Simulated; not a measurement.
Breaking the Si1–H2 bond in BrHSi (SMILES [SiH]Br) (multiplicity 1 held, fragments rigid). Energies count from the point at 1.524 Å.
Geometry at that point (charge 0, multiplicity 1):
```xyz
3

Si    -0.897    -0.761     1.062
H     -1.893    -1.229     0.008
Br     0.413     0.340    -0.425
```

R- and RO- levels are restricted; in cc, def2 and unpolarised 6-31G sets they are followed outwards from rest. Active spaces are followed from a long bond inwards. Curves can end on different states.

Frozen-core correlation. Filled d and f shells under p-block atoms count as core.

Run with an electronic-structure code (Gaussian basis) for Hartree–Fock, density functionals and correlated methods. Values without a source in brackets are computed.

R-PBE/def2-TZVPP gives 95.24 kcal/mol for the energy at R = 4.877 Å.

**Question.** Predict the shift from PBE, with its sign, for: R-r2SCAN/def2-TZVPP, R-B3LYP/def2-TZVPP, R-wB97X-V/def2-TZVPP, R-MP2/def2-TZVPP, R-CCSD(T)/def2-TZVPP, SC-NEVPT2 on CASSCF(2,2)/def2-TZVPP, FIC-MRCISD+Q on CASSCF(2,2)/def2-TZVPP.

**Answer.** R-r2SCAN/def2-TZVPP 7.68; R-B3LYP/def2-TZVPP 10.19; R-wB97X-V/def2-TZVPP 39.61; R-MP2/def2-TZVPP 11.48; R-CCSD(T)/def2-TZVPP -40.16; SC-NEVPT2 on CASSCF(2,2)/def2-TZVPP -24.99; FIC-MRCISD+Q on CASSCF(2,2)/def2-TZVPP -20.12 kcal/mol. 4 of 7 lie above PBE; the widest gap is to R-CCSD(T)/def2-TZVPP. At this stretch restricted CCSD(T) has turned over and falls well below both multireference levels, which is a failure of the method on a closed-shell reference and not the bond's true energy.

Doubts at one or more of the structures used: a restricted determinant that unrestricted orbitals would lower (R-PBE/def2-TZVPP, R-r2SCAN/def2-TZVPP, R-B3LYP/def2-TZVPP, R-wB97X-V/def2-TZVPP, R-MP2/def2-TZVPP, R-CCSD(T)/def2-TZVPP); other coupled-cluster roots lie near (R-CCSD(T)/def2-TZVPP); T1 above 0.05 (R-CCSD(T)/def2-TZVPP).

The program is a quantum-chemistry and plane-wave code.
